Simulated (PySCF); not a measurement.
AsFH₄O₂Si, SMILES O[Si](O)(F)[AsH2]. Atoms are numbered in the order given.

```xyz
9

O     -0.9421    -1.0567     1.5630
Si    -0.8140    -0.2067     0.1618
O     -1.8318     1.0915     0.2764
F     -1.3151    -1.1076    -1.0990
As     1.3880     0.3777    -0.2895
H     -1.8268    -1.1326     1.9392
H     -2.0456     1.5690    -0.5317
H      1.6364     0.7373     1.1636
H      1.8556    -1.0540    -0.1050
```

Coordinates come from a ωB97X-D3(BJ)/def2-SVP optimisation. The values are those of a single conformer.

The numbers are results of CAM-B3LYP/def2-TZVP (PySCF), not measurements.

ESP charges are fitted to the potential on shells at 1.4 to 2.0 van der Waals radii. Atomic charges (e):

```tsv
atom	IAO	Mulliken	ESP fit	Löwdin	meta-Löwdin
O1	-0.80	-0.51	-0.76	-0.10	-0.75
Si2	1.50	0.74	0.96	-0.33	1.40
O3	-0.81	-0.52	-0.71	-0.11	-0.76
F4	-0.55	-0.32	-0.34	-0.01	-0.52
As5	-0.07	-0.18	-0.24	0.19	-0.11
H6	0.37	0.33	0.48	0.19	0.36
H7	0.38	0.33	0.44	0.18	0.36
H8	-0.01	0.06	0.08	0.00	0.01
H9	-0.01	0.07	0.08	0.00	0.01
```

Computed Mayer and Wiberg (Löwdin basis) orders of the bonds:
| bond | Mayer | Wiberg |
|---|---|---|
| O1–Si2 | 1.22 | 1.69 |
| Si2–O3 | 1.19 | 1.67 |
| Si2–F4 | 1.07 | 1.66 |
| Si2–As5 | 1.08 | 1.32 |
| O1–H6 | 0.87 | 1.01 |
| O3–H7 | 0.87 | 1.02 |
| As5–H8 | 0.95 | 0.97 |
| As5–H9 | 0.95 | 0.97 |
